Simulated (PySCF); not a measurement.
Compound: C5H7BCl2.
Cartesian coordinates in Å at the PBE0-D3(BJ)/def2-SVP level; atoms count from 1:
```xyz
15
C5H7BCl2 angstrom
C      3.2456   -0.0134    1.1034
C      2.5253    1.1071    0.8670
C      1.0682    1.0109    0.7220
C      0.1893    2.0240    0.7613
C     -1.2881    1.8694    0.6592
B      3.3389    2.4179    0.6483
Cl     2.8247    3.6679   -0.4725
Cl     4.8764    2.6766    1.4614
H      2.7645   -0.9961    1.1640
H      4.3297    0.0172    1.2348
H      0.6737   -0.0094    0.6224
H      0.5617    3.0478    0.8770
H     -1.7897    2.2527    1.5641
H     -1.6890    2.4535   -0.1866
H     -1.5824    0.8185    0.5223
```

Computed, not measured: PySCF, TDDFT wB97X-D/def2-SVPD, vertical, gas phase, core orbitals frozen in the response.

Ground-to-excited transition dipoles (e·a0, same axes as the geometry; the sign carries no meaning), for the states with f of 0.002 or more among the lowest 6:

| state | E (eV) | μx | μy | μz |
| --- | --- | --- | --- | --- |
| S1 | 4.519 | -0.358 | 0.832 | -0.182 |
| S2 | 5.728 | 0.531 | 0.033 | -0.039 |
| S3 | 5.755 | -0.754 | 0.199 | 0.007 |
| S4 | 5.891 | 1.420 | -0.636 | 0.004 |
| S5 | 6.682 | -0.324 | -0.644 | -0.130 |
| S6 | 6.778 | -0.266 | 0.292 | -0.276 |

**Question.** Work out the oscillator strengths.

**Answer.** f = (2/3) ΔE |μ|² with ΔE in hartree (27.2114 eV).

| state | \|μ\|² (au) | \|μ\| (D) | f |
| --- | --- | --- | --- |
| S1 | 0.852 | 2.35 | 0.094 |
| S2 | 0.285 | 1.36 | 0.040 |
| S3 | 0.608 | 1.98 | 0.086 |
| S4 | 2.420 | 3.95 | 0.349 |
| S5 | 0.537 | 1.86 | 0.088 |
| S6 | 0.232 | 1.22 | 0.038 |

**Question.** What angle do the transition dipoles of S3 and S5 make?

**Answer.** |cos θ| = |μa·μb| / (|μa| |μb|) = 0.20, so θ ≈ 78° (taken between 0 and 90°, since the signs are arbitrary).

**Question.** How is the summed strength of these states shared among x, y and z?

**Answer.** (2/3) Σ ΔE μα² gives 0.454 for x, 0.223 for y and 0.019 for z, 0.696 in all.

**Question.** What peak molar absorption coefficient would the strongest computed level give as a lone Gaussian band 0.5 eV wide at half height?

**Answer.** ε(max) = 2.175×10⁸ f / FWHM, with the width in cm⁻¹. S4: 2.175×10⁸ × 0.3494 / 4033 ≈ 19000 L mol⁻¹ cm⁻¹.

Hardware: an Arm Neoverse V1 with one thread, no GPU (shared host). Cost: 61 s of wall time (with the writing of density and orbital grids), 1.0 GiB resident at most.

One conformer stands for the species.
